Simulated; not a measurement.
Reactions of `C=CSBO`.

Computed with an electronic-structure code on PBE0-D4/def2-TZVP structures; ΔE is electronic, products minus reactants. CBS: MP2 limit from def2 TZ/QZ plus the TZ coupled-cluster correction, frozen cores. This one scheme is used for every species, atoms too. Open shells (•) are unrestricted, without spin–orbit coupling. Spin–orbit coupling would lower the free atoms: a little for B, C, O, S. Each species was taken in one conformer, which may not be the lowest.

```
                                     reaction  HF/CBS(def2) (kcal/mol)  CCSD(T)/CBS(def2) (kcal/mol)
              `C=CSBO` + H–F → `OBF` + `C=CS`                    -27.2                         -18.9
          `C=CSBO` + `OBF` → `OBOBF` + `C=CS`                    -16.1                          -9.7
                        `C=CSBO` → `BCC(O)=S`                     52.8                          53.1
          `C=CSBO` + `OBO` → `C=COBO` + `OBS`                      3.4                           7.8
`C=CSBO` + `CS[SiH3]` → `OBCS[SiH3]` + `C=CS`                     13.9                          15.0
          `C=CSBO` + `OCO` → `OBOCO` + `C=CS`                    -18.8                         -13.9
                `C=CSBO` + H₂ → `BO` + `C=CS`                      5.2                          12.4
        `C=CSBO` → B• + 2 C• + 5 H• + O• + S•                    705.8                         959.9
                         `C=CSBO` → `OC1CBS1`                     34.3                          29.0
                `C=CSBO` + H₂ → `BSC=C` + H₂O                     17.8                          19.6
```

Largest T1 diagnostic: 0.016, for `BCC(O)=S`.

Wall-clock times of runs on species here (2 to 12 atoms): PBE0-D4/def2-TZVP relaxation (18 runs), 0.15 to 35 s each; PBE0-D4/def2-TZVP vibrational analysis (12 runs), 0.15 s to 5.4 min each. They ran on 2 to 4 threads of various AMD EPYC, Arm Neoverse and Intel Xeon processors (where recorded). Some hosts were shared with other jobs. The program was a development build.
